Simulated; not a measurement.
Consider the redistribution: `O=CS[SiH2]O` + `C[S][GeH]` → `O=CS[SiH3]` + `C[S][Ge][OH]`.

Gas-phase electronic energies from the program, PBE0-D4/def2-TZVP geometries. CCSD(T)/CBS is the MP2 limit (def2-TZVPP, def2-QZVPP) plus CCSD(T) − MP2 in def2-TZVPP, frozen cores. Functionals use def2-TZVPP. B3LYP here is the variant with VWN-RPA as its local correlation; programs differ in this. For Ge outer-core shells are correlated without core-valence functions, which leaves a few kJ/mol of doubt a bond. Scalar relativity is left out up to krypton. Each species was taken in one conformer, which may not be the lowest.

| level | ΔE (kcal/mol) |
| --- | --- |
| r2SCAN-D4 | 5.6 |
| PBE0-D4 | 5.7 |
| r2SCAN | 5.6 |
| B3LYP | 4.9 |
| SCS-MP2/def2-TZVPP | 5.0 |
| MP2/def2-QZVPP | 5.3 |
| HF/CBS(def2) | 7.5 |
| CCSD/CBS(def2) | 6.3 |

Task: What does CCSD(T)/CBS give? (Best estimate.)

Result: The calculation gave: +5.9 kcal/mol. The listed levels differ from it by -0.3, -0.2, -0.3, -1.0, -0.9, -0.6, 1.6, 0.4 kcal/mol.

Largest T1 diagnostic among the species: 0.017.

In def2-TZVPP, CCSD(T) changes the Hartree–Fock value by −1.6 kcal/mol (the triples alone add −0.4 kcal/mol) and MP2 changes it by −2.2 kcal/mol. From PBE to PBE0 (25 % exact exchange), in def2-TZVPP and without D4, ΔE moves by +1.6 kcal/mol.

CCSD(T)/CBS has its own doubt, a few kJ/mol and more with outer-core shells, so smaller differences from it don't rank the levels.

Wall-clock times of runs on species here (7 to 9 atoms): PBE0-D4/def2-TZVPP single point (4 runs), 1.2 to 7.5 s each; PBE0-D4/def2-TZVP vibrational analysis (2 runs), 36 s to 1.9 min each. They ran on 2 to 4 threads of various AMD EPYC and Arm Neoverse processors. The hosts were shared with other jobs. The program was a development build.
